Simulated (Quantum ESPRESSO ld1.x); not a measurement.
Ionisation ladder of francium, from Fr to Fr21+. Each ion is in the ground configuration listed by NIST, and IE = E(next ion) - E(this ion). Method: non-relativistic Kohn-Sham, LDA (Slater exchange, VWN5 correlation), spin-unpolarised, spherical densities, point nucleus; relativity is left out, which matters for an element this heavy; computed with ld1.x of Quantum ESPRESSO 7.5.

species           configuration  IE, Delta-SCF (eV)  -e(HOMO) (eV)  HOMO  IE, NIST (eV)       kind  error (eV)
Fr                     [Rn] 7s1               3.699          2.073    7s          4.073       exp.      -0.374
Fr+                        [Rn]              22.041         17.495    6p             22  semi-emp.      -0.359
Fr2+                   [Hg] 6p5              31.542         26.693    6p             34  semi-emp.      -1.958
Fr3+                   [Hg] 6p4              41.587         36.480    6p             39     theory      +2.487
Fr4+                   [Hg] 6p3              52.098         46.770    6p             50     theory      +2.098
Fr5+                   [Hg] 6p2              63.010         57.492    6p             67     theory      -3.990
Fr6+                   [Hg] 6p1              74.250         68.582    6p             80     theory      -5.750
Fr7+                       [Hg]              99.396         93.089    6s            106     theory      -6.604
Fr8+         [Xe] 4f14 5d10 6s1              112.05         105.73    6s            120     theory        -8.0
Fr9+             [Xe] 4f14 5d10              184.60         173.76    5d            179     theory        +5.6
Fr10+             [Xe] 4f14 5d9              206.64         195.53    5d            200     theory        +6.6
Fr11+             [Xe] 4f14 5d8              229.21         217.84    5d            222     theory        +7.1
Fr12+             [Xe] 4f14 5d7              252.30         240.67    5d            245     theory        +7.3
Fr13+             [Xe] 4f14 5d6              275.88         264.01    5d            269     theory        +6.9
Fr14+             [Xe] 4f14 5d5              299.92         287.82    5d            293     theory        +6.9
Fr15+             [Xe] 4f14 5d4              324.42         312.10    5d            324     theory        +0.4
Fr16+             [Xe] 4f14 5d3              349.35         336.81    5d            349     theory        +0.4
Fr17+             [Xe] 4f14 5d2              374.70         361.96    5d            375     theory        -0.3
Fr18+             [Xe] 4f14 5d1              400.46         387.52    5d            400     theory        +0.5
Fr19+                 [Xe] 4f14              508.83         494.83    5p            530     theory       -21.2
Fr20+    [Kr] 4d10 4f14 5s2 5p5              537.05         522.89    5p            560     theory       -23.0
Fr21+    [Kr] 4d10 4f14 5s2 5p4              565.54         551.25    5p            590     theory       -24.5

Reference values: NIST Atomic Spectra Database (exp. = measured, semi-emp. = semi-empirical, theory = theoretical value adopted there). Errors are taken from the NIST values before rounding. The ionisation energy per charge of the ion left behind rises most, in proportion, at Fr+ ([Rn]), from 3.699 to 11.020 eV. Against the entries that are not theoretical the mean signed error is -5.5 % and the largest -9.2 %. Relativity is left out here, which matters for elements this heavy. Spin polarisation and multiplet splitting are left out, so open shells lie too high by an amount that depends on their filling.

Beside tabulated values, note that spin-unpolarised runs miss the spin-polarisation part of the exchange energy of open shells.

Timing: 23 timed runs behind this took 0.83 to 1.5 s of wall time each (median 1.2 s), on one thread (processor not recorded).
